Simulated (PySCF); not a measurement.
A GIAO shielding run with PySCF 2.14 (density fitting, scalar relativity only through the core potential, gas phase) on (OMe)2Hf(OSiH2)2O:

```
$ OMP_NUM_THREADS=1 python probes_run.py task.json out

{"job": {"kind": "nmr", "xc": "KT2", "basis": {"default": "pcSseg-1", "Hf": "def2-TZVP"}, "pop": false}, "charge": 0, "multiplicity": 1}
Hf     0.225535     0.262805     0.203852
O     -0.389997     1.791329     1.206928
C     -0.901246     2.863614     1.916797
O      2.134028    -0.002183     0.299147
C      3.503392    -0.164106     0.402674
O     -0.742805    -1.369376     0.729741
Si    -1.692659    -2.463243    -0.076038
O     -1.835526    -1.965503    -1.656855
Si    -1.350693    -0.678404    -2.592862
O     -0.399887     0.312540    -1.664976
H     -1.427337     3.567639     1.247994
H     -1.621495     2.525145     2.682575
H     -0.097210     3.420237     2.430097
H      3.754866    -1.155104     0.820108
H      3.947576     0.603485     1.061263
H      3.988165    -0.082368    -0.586270
H     -1.053679    -3.807383    -0.057699
H     -3.049257    -2.507301     0.535254
H     -0.571395    -1.198872    -3.749038
H     -2.557957     0.061201    -3.053353
```

Hardware: 1 thread of an Arm Neoverse V2, shared host.

(1) How large is the calculation?

(2) How long does it take, and how much memory does it need?

(3) And these other runs on the same molecule and hardware: GIAO shielding at PBE0/pcSseg-1 (def2-TZVP on Hf)?

## Answers

(1) 102 electrons, 257 basis functions and 1404 auxiliary functions.

(2) 71 s of wall time, with 15 SCF cycles; peak memory 1.4 GiB. Times on a shared host scatter by some tens of per cent.

(3) PBE0/pcSseg-1 (def2-TZVP on Hf): 257 functions, 84 s.
